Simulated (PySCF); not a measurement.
# [Ra(NH3)3]2+ at several levels of theory

Computed with PySCF 2.14.0 (density fitting, no spin-orbit coupling) at the geometry relaxed with B3LYP:

```xyz
13
[Ra(NH3)3]2+ (singlet)
Ra    0.0000    0.0000    0.0000
N     2.9443   -0.0002    0.0000
H     3.3810   -0.4657    0.8063
H     3.3810   -0.4657   -0.8063
H     3.3800    0.9313    0.0000
N    -1.4720    2.5499    0.0000
H    -1.2872    3.1609    0.8063
H    -1.2872    3.1609   -0.8063
H    -2.4965    2.4615    0.0000
N    -1.4723   -2.5498    0.0000
H    -2.0938   -2.6952    0.8063
H    -2.0938   -2.6952   -0.8063
H    -0.8835   -3.3928    0.0000
```

```json
{"level": "B3LYP", "basis": "Ra CRENBL with ECP78, N def2-SVP, H def2-SVP", "state": "singlet", "HOMO (eV)": "-16.53", "gap (eV)": "7.42", "charge on Ra1 (e)": "1.50", "dipole about the centre of mass (D)": "0.00", "largest force component (eV/Å)": "0.01"}
{"level": "HF", "basis": "the same", "state": "singlet", "HOMO (eV)": "-20.72", "gap (eV)": "13.97", "charge on Ra1 (e)": "1.67", "dipole about the centre of mass (D)": "0.00", "largest force component (eV/Å)": "1.07"}
{"level": "B3LYP", "basis": "Ra CRENBL with ECP78, N def2-TZVP, H def2-TZVP", "state": "singlet", "HOMO (eV)": "-16.66", "gap (eV)": "7.53", "charge on Ra1 (e)": "1.73", "dipole about the centre of mass (D)": "0.00", "largest force component (eV/Å)": "0.58"}
{"level": "B3LYP", "basis": "Ra cc-pVDZ-X2C, N x2c-SVPall, H x2c-SVPall", "state": "singlet", "HOMO (eV)": "-16.61", "gap (eV)": "7.28", "charge on Ra1 (e)": "1.36", "dipole about the centre of mass (D)": "0.00", "largest force component (eV/Å)": "0.10"}
```

Charges are Mulliken's, which hang on the basis. The relaxation used the grid (50, 194), these runs (75, 302) or, all-electron (x2c bases, spin-free X2C Hamiltonian), (99, 590).

(1) A further run in the first row's basis gives HOMO (eV) -19.33, gap (eV) 12.41, charge on Ra1 (e) 1.55, dipole about the centre of mass (D) 0.00, largest force component (eV/Å) 0.11. Which level was it?
A. TPSSh
B. wB97X
C. BP86

A frequency check found unstable modes (4, the lowest at -48 cm⁻¹), so the relaxed geometry is probably a saddle point.

Answers

(1) B. The others give HOMO -15.34 eV (BP86); -16.00 eV (TPSSh).

Cost: 7 timed runs behind this (inputs of 13 atoms) needed 3.3 to 60 s of wall time each (median 13 s), on 2 threads of Arm Neoverse V1. The hosts were shared with other jobs.
